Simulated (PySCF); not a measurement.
Match the calculated data to a structure.

All candidates are C7H9N.

| technique | computed result |
| --- | --- |
| 1H NMR | chemical shifts (computed TMS as zero) by class: 5.38 (1 H), 2.78 (2 H), 2.59 (2 H), 1.83 (2 H), 1.82 (2 H) ppm [GIAO PBE0/pcSseg-1] |
| NMR, other nuclei | isotropic shieldings of nuclei other than C and H, by class: -55 (1 N) ppm [GIAO PBE0/pcSseg-1] |
| Rotational structure | rotational constants A, B, C: 5.456, 1.234, 1.042 GHz [GFN2-xTB] |
| 13C NMR | chemical shifts (computed TMS as zero) by class: 183.4 (1 C), 121.9 (1 C), 97.5 (1 C), 38.2 (1 C), 37.8 (1 C), 30.5 (1 C), 30.0 (1 C) ppm [GIAO PBE0/pcSseg-1] |
| Dipole | 4.99 D [PBE0/pcSseg-1] |

Gas-phase values; electronic properties from PySCF, density fitting. Levels stand in brackets. Geometry: GFN2-xTB, one conformer, isolated molecule. Each NMR value is the plain mean over a class of atoms that symmetry, rotation or inversion makes alike.

Question: Which candidate is it?
A. `CN[C@]12C=C[C@H]1C=C2`
B. `C#CC[C@@H](C)CC#N`
C. `N#CC=C1CCCC1`
D. `C=N[C@]12C[C@@H]3[C@H](C1)[C@@H]32`

Answer: C. It is `N#CC=C1CCCC1`. Numbering: `[N:1]#[C:2][CH:3]=[C:4]1[CH2:5][CH2:6][CH2:7][CH2:8]1`. Its formula, C7H9N, gives 4 degrees of unsaturation: 1 ring and 3 π bonds in the structure found. 7 carbons fall into 7 classes; from least to most shielded: fully substituted alkene carbon [C4] (183.4 ppm), nitrile carbon [C2] (121.9 ppm), alkene CH carbon [C3] (97.5 ppm), allylic carbon [C8] (38.2 ppm), allylic carbon [C5] (37.8 ppm), ring CH2 carbon [C7] (30.5 ppm), ring CH2 carbon [C6] (30.0 ppm). Hydrogen classes from least to most shielded: 1 H on an alkene CH carbon, C3 (5.38 ppm), 2 H on an allylic carbon, C5 (2.78 ppm), 2 H on an allylic carbon, C8 (2.59 ppm), 2 H on a ring CH2 carbon, C6 (1.83 ppm), 2 H on a ring CH2 carbon, C7 (1.82 ppm). The other shieldings belong to: -55 ppm, nitrile nitrogen [N1]. The optimised geometry has point group C1 and is an asymmetric top.

The others, at the same levels:
- `C=N[C@]12C[C@@H]3[C@H](C1)[C@@H]32` fails: it has 5 carbon classes against 7; its computed 13C shifts are 153.3 (1 C), 71.8 (1 C), 40.8 (2 C), 40.4 (1 C), 16.2 (2 C) ppm, 1H shifts are 7.51 (1 H), 7.32 (1 H), 3.33 (1 H), 2.57 (2 H), 1.91 (2 H), 1.71 (2 H) ppm and rotational constant A is 4.724 GHz (against 5.456 GHz).
- `CN[C@]12C=C[C@H]1C=C2` fails: it has 5 carbon classes against 7; its computed 13C shifts are 157.0 (2 C), 156.1 (2 C), 80.6 (1 C), 55.5 (1 C), 35.4 (1 C) ppm, 1H shifts are 7.08 (2 H), 6.96 (2 H), 3.99 (1 H), 2.53 (3 H), 0.79 (1 H) ppm and rotational constant A is 3.660 GHz (against 5.456 GHz).
- `C#CC[C@@H](C)CC#N` fails: its computed 13C shifts are 122.3 (1 C), 87.7 (1 C), 77.1 (1 C), 36.0 (1 C), 25.9 (1 C), 22.7 (1 C), 21.4 (1 C) ppm, 1H shifts are 3.20 (1 H), 2.56 (1 H), 2.26 (1 H), 2.14 (1 H), 1.85 (1 H), 1.50 (1 H), 1.20 (3 H) ppm and rotational constant A is 2.788 GHz (against 5.456 GHz).

Each candidate is one conformer, not necessarily the lowest. Dipoles, sizes and rotational constants follow the conformer. The torsions of the flexible species, by atom-mapped SMILES:
- `[CH2:1]=[N:2][C@:3]12[CH2:4][C@@H:5]3[C@H:6]([CH2:7]1)[C@H:8]23`: C1–N2–C3–C4 14°
- `[CH3:1][NH:2][C@:3]12[CH:4]=[CH:5][C@H:6]1[CH:7]=[CH:8]2`: C1–N2–C3–C4 42°
- `[CH:1]#[C:2][CH2:3][C@@H:4]([CH3:5])[CH2:6][C:7]#[N:8]`: C2–C3–C4–C5 175°, C3–C4–C6–C7 -63°

The conformers of `N#CC=C1CCCC1` aren't listed.

Cost: 5 timed runs behind this (inputs of 17 atoms) needed 27 to 69 s of wall time each (median 33 s), on one thread of Intel Xeon 6975P-C or Intel Xeon at 2.5 GHz (where recorded). Some hosts were shared with other jobs, which can slow a run.
